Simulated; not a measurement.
Reactions of `CC(Cl)BN`.

Calculated with an electronic-structure code (gas phase, PBE0-D4/def2-TZVP geometries, no zero-point term in ΔE). CCSD(T)/CBS is the MP2 limit (def2-TZVPP, def2-QZVPP) plus CCSD(T) − MP2 in def2-TZVPP, frozen cores. This one scheme is used for every species. Functionals use def2-TZVPP. For Ge, Se outer-core shells are correlated without core-valence functions, which leaves a few kJ/mol of doubt a bond. Scalar relativity is left out up to krypton. Each species was taken in one conformer, which may not be the lowest. Close contacts that the SMILES don't draw, and that count in the energies: Cl···B 2.13 Å in `BC(C)Cl`; Cl···B 2.30 Å in `CBC(C)Cl`.

```
                                               reaction  CCSD(T)/CBS(def2) (kJ/mol)
        `CC(Cl)BN` + `CB(C)Cl` → `CB(C)BN` + `CC(Cl)Cl`                           ?
     `CC(Cl)BN` + `[SH][GeH3]` → `NB[S][GeH3]` + `CCCl`                         -68
                                `CC(Cl)BN` → `CNB(C)Cl`                        -122
                     `CC(Cl)BN` + CH₄ → `CC(C)BN` + HCl                           ?
                    `CC(Cl)BN` + H₂S → `CC(Cl)BS` + NH₃                          46
                      `CC(Cl)BN` + H₂ → `BC(C)Cl` + NH₃                         111
                    `CC(Cl)BN` + CH₄ → `CBC(C)Cl` + NH₃                         133
                    `CC(Cl)BN` + H₂O → `CC(O)Cl` + `BN`                          66
`CC(Cl)BN` + `C[NH][GeH3]` → `CNBN` + `C[CH](Cl)[GeH3]`                         -76
   `CC(Cl)BN` + `[SiH3][SeH]` → `NB[Se][SiH3]` + `CCCl`                           ?
```

(1) Fill in the missing values. (Best estimate.)

Largest T1 diagnostic: 0.012, for `BN`.

Results:

(1) The program gave: `CC(Cl)BN` + `CB(C)Cl` → `CB(C)BN` + `CC(Cl)Cl`: +199.0 kJ/mol; `CC(Cl)BN` + CH₄ → `CC(C)BN` + HCl: -0.2 kJ/mol; `CC(Cl)BN` + `[SiH3][SeH]` → `NB[Se][SiH3]` + `CCCl`: -61.7 kJ/mol.

Wall times of runs on species here (2 to 15 atoms): PBE0-D4/def2-TZVPP single point (25 runs), 0.05 to 6 s each; PBE0-D4/def2-TZVP relaxation (25 runs), 0.15 to 58 s each; MP2/def2-QZVPP single point (18 runs), 7.5 to 48 s each; CCSD(T)/def2-TZVPP single point (25 runs), 0.1 s to 14 min each. They ran on 2 to 4 threads of various AMD EPYC, Arm Neoverse and Intel Xeon processors (where recorded). Some hosts were shared with other jobs. The program was a development build.
